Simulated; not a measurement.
Pu38+, configuration [Kr] 4d10 4f10 (the NIST ground configuration). All-electron calculation, Dirac Kohn-Sham, PBE, spin-unpolarised, spherical densities, point nucleus; open shells are shared between the two j in proportion to 2j + 1. Program: a radial shooting solver on a logarithmic mesh with Libxc functionals.

Normalised radial functions P(r) = r R(r) (large component), r in bohr:

r	4p1/2	4f7/2
0.001106	0.0678	0.0000
0.001585	0.0940	0.0000
0.002272	0.1325	0.0000
0.003256	0.1892	0.0000
0.004705	0.2747	0.0000
0.006744	0.3947	0.0001
0.009666	0.5551	0.0004
0.01397	0.7449	0.0014
0.02002	0.8929	0.0051
0.02869	0.8643	0.0176
0.04113	0.4681	0.0564
0.05942	-0.3756	0.1669
0.08517	-1.1887	0.4216
0.1221	-1.0246	0.8933
0.1764	0.5544	1.5177
0.2528	2.0207	1.8920
0.3624	1.7758	1.6142
0.5194	0.6451	0.8342
0.7504	0.0793	0.2038
1.076	0.0025	0.0177

4p1/2: eigenvalue -2615.6 eV, 2 radial nodes at r = 0.0513, 0.158 bohr, <r> = 0.299 bohr, 90 % of the charge inside 0.431 bohr. 4f7/2: eigenvalue -1672.1 eV, 0 radial nodes, <r> = 0.314 bohr, 90 % of the charge inside 0.474 bohr.

The run behind this took 0.17 s of wall time on one thread (processor not recorded).
